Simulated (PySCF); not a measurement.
Isomers of ClGe2H7Si. The calculation used PBE0-D3(BJ)/def2-SVP geometry optimisation, gas phase (PySCF). One conformer each; no zero-point energy, no entropy. No frequencies were run at this level. Point groups hold within 0.08 Å.

Question: Rank from lowest to highest electronic energy at this level (kJ/mol).
A. `[SiH3][Ge@H]([Cl])[GeH3]`
B. `[Cl:1][SiH2:2][GeH2:3][GeH3:4]` with Cl1–Si2–Ge3–Ge4 -48°

Answer: B (0.0), A (18.0).

```tsv
SMILES	E (Eh)	E rel (kJ/mol)	dipole (D)	point group	A, B, C (MHz)
Cl[SiH2][GeH2][GeH3]	-4906.40700	0.0	1.36	C1	2005, 899.7, 664.8
[SiH3][Ge@H]([Cl])[GeH3]	-4906.40016	18.0	2.05	C1	1943, 1017, 750.4
```

Q: How do the relative energies change in single points at PBE0/pcSseg-1 (no added dispersion term) on the same geometries?

A: 
```json
{"SMILES": "Cl[SiH2][GeH2][GeH3]", "PBE0-D3(BJ)/def2-SVP (kJ/mol)": "0.0", "PBE0/pcSseg-1 (kJ/mol)": "0.0", "shift": "0.0"}
{"SMILES": "[SiH3][Ge@H]([Cl])[GeH3]", "PBE0-D3(BJ)/def2-SVP (kJ/mol)": "18.0", "PBE0/pcSseg-1 (kJ/mol)": "16.7", "shift": "-1.3"}
```

Each column counts from its own lowest isomer. The order is unchanged; the largest shift is 1.3 kJ/mol.

Wall time of the runs with 11 atoms in the input: PBE0/pcSseg-1 NMR shielding (2 runs), 33 to 40 s each; PBE0-D3(BJ)/def2-SVP geometry optimisation (2 runs), 1.8 to 3.5 min each. They ran on one thread of Arm Neoverse N1. Each time covers all that its run computed. The hosts were shared with other jobs.
